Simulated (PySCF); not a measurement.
Cl₃Ti, charge +1, singlet, geometry from GFN2-xTB (such geometries of metal compounds can be far from the true shape) (the multiplicity is a formal guess).

The PySCF input:
```python
from pyscf import gto, scf, dft

mol = gto.Mole()
mol.atom = '''
    Ti    0.109145    0.562958    0.360363
    Cl    1.801908   -0.380749   -0.500030
    Cl   -0.787076   -1.073990    1.367088
    Cl   -1.156078    0.726205   -1.333409
'''
mol.basis = 'sto-3g'
mol.charge = 1
mol.spin = 0
mol.verbose = 4
mol.build()

mf = dft.RKS(mol)
mf.xc = 'camb3lyp'
mf = mf.density_fit(auxbasis='def2-universal-jkfit')
mf.kernel()
```

Problem. Give the HOMO-LUMO gap at the level PySCF with DF-CAMB3LYP/STO-3G.

Solution. 7.62 eV

Problem. What is the computed HOMO energy (DF-CAMB3LYP/STO-3G)?

Solution. -15.00 eV
